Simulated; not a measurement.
OsCp(CO)2(CN) (C8H5NO2Os) was relaxed with PBE-D4 (def2-SVP) in these states: charge +1 doublet, charge -1 doublet, neutral singlet, neutral triplet. The geometries follow in no particular order.

In the def2 sets Os takes a core potential; there is no spin–orbit coupling.

A:

```xyz
17

Os   -0.4461   -0.5290    0.4257
C     1.5168    1.0955    0.1683
C     0.3966    1.8237   -0.3447
C    -0.0842    1.1705   -1.5164
C     0.6635   -0.0466   -1.6676
C     1.6642   -0.0832   -0.6342
H     2.0977    1.3456    1.0634
H    -0.0190    2.7415    0.0914
H    -0.9538    1.4700   -2.1129
H     0.5530   -0.7761   -2.4792
H     2.4403   -0.8496   -0.5195
C     0.2496   -1.7604    1.6424
O     0.4838   -2.6900    2.3444
C    -1.8554   -1.5047   -0.3172
O    -2.6808   -2.3051   -0.6167
C    -1.6684    0.1866    1.8323
N    -2.3578    0.7111    2.6404
```

B:

```xyz
17

Os    0.564   -0.430   -0.128
C    -0.478    0.869    1.539
C    -1.445   -0.086    1.075
C    -1.791    0.260   -0.275
C    -1.024    1.408   -0.652
C    -0.180    1.759    0.446
H    -0.015    0.891    2.534
H    -1.870   -0.909    1.661
H    -2.507   -0.275   -0.910
H    -1.025    1.887   -1.638
H     0.520    2.603    0.480
C     2.414   -0.164   -0.239
O     3.559    0.048   -0.274
C     0.554   -0.752   -2.147
O     0.984   -1.479   -2.963
C     0.826   -2.264    0.526
N     0.914   -3.366    0.965
```

C:

```xyz
17

Os    0.2140    0.2304   -0.5872
C    -1.0938   -1.2387    0.6289
C    -1.2717    0.0699    1.1916
C    -0.0162    0.5239    1.7044
C     0.9612   -0.5169    1.4620
C     0.2963   -1.5990    0.8022
H    -1.8759   -1.8595    0.1778
H    -2.2058    0.6455    1.1850
H     0.1672    1.4809    2.2064
H     2.0165   -0.4926    1.7598
H     0.7562   -2.5483    0.5004
C     0.5288   -0.6588   -2.2204
O     0.7222   -1.2535   -3.2008
C     1.5623    1.4870   -0.9949
O     2.4100    2.2574   -1.1950
C    -1.1498    1.4032   -1.4936
N    -2.0214    2.0691   -1.9264
```

D:

```xyz
17

Os    0.364    0.420    0.356
C     0.272   -1.594   -0.778
C     0.043   -0.519   -1.705
C    -1.180    0.139   -1.325
C    -1.706   -0.534   -0.155
C    -0.813   -1.590    0.182
H     1.109   -2.305   -0.805
H     0.679   -0.258   -2.562
H    -1.649    0.983   -1.849
H    -2.636   -0.281    0.371
H    -0.931   -2.294    1.018
C     1.152   -0.030    2.057
O     1.615   -0.347    3.060
C    -0.365    1.962    1.248
O    -0.840    2.881    1.750
C     1.960    1.404   -0.218
N     2.926    1.962   -0.646
```

**Question.** Judge from the bond lengths which geometry belongs to which state (an estimate).

**Answer.** A is the charge -1 doublet (Os1–C3 2.615 Å, Os1–C4 2.606 Å, Os1–C2 2.561 Å); B is the neutral triplet (Os1–C3 2.366 Å, Os1–C4 2.458 Å, Os1–C2 2.357 Å); C is the neutral singlet (Os1–C3 2.323 Å, Os1–C4 2.322 Å, Os1–C2 2.312 Å); D is the charge +1 doublet (Os1–C3 2.288 Å, Os1–C4 2.300 Å, Os1–C2 2.313 Å).

At PBE-D4/def2-SVP the highest occupied level of the relaxed charge -1 doublet lies above zero (up to 0.97 eV). By energy differences its removal costs 0.54 eV (each at its own geometry, to the charge 0 singlet, at PBE0-D4/def2-TZVP). At PBE0-D4/def2-TZVP a singlet lies 2.79 eV below the neutral triplet.

Timing: 4 timed runs behind this (PBE-D4/def2-SVP relaxation; inputs of 17 atoms) took 8.1 to 34 s of wall time each, on one NVIDIA H100 GPU, with 2 threads of AMD EPYC 7R13. Launch command: `dft run in.yaml --threads 2 --pin off --events-out ev --progress --plain --max-ram 22528MiB --backend cuda --devices 0, --max-vram 18GiB`. The hosts and some GPUs were shared, so the times are rough. The program was a development build.
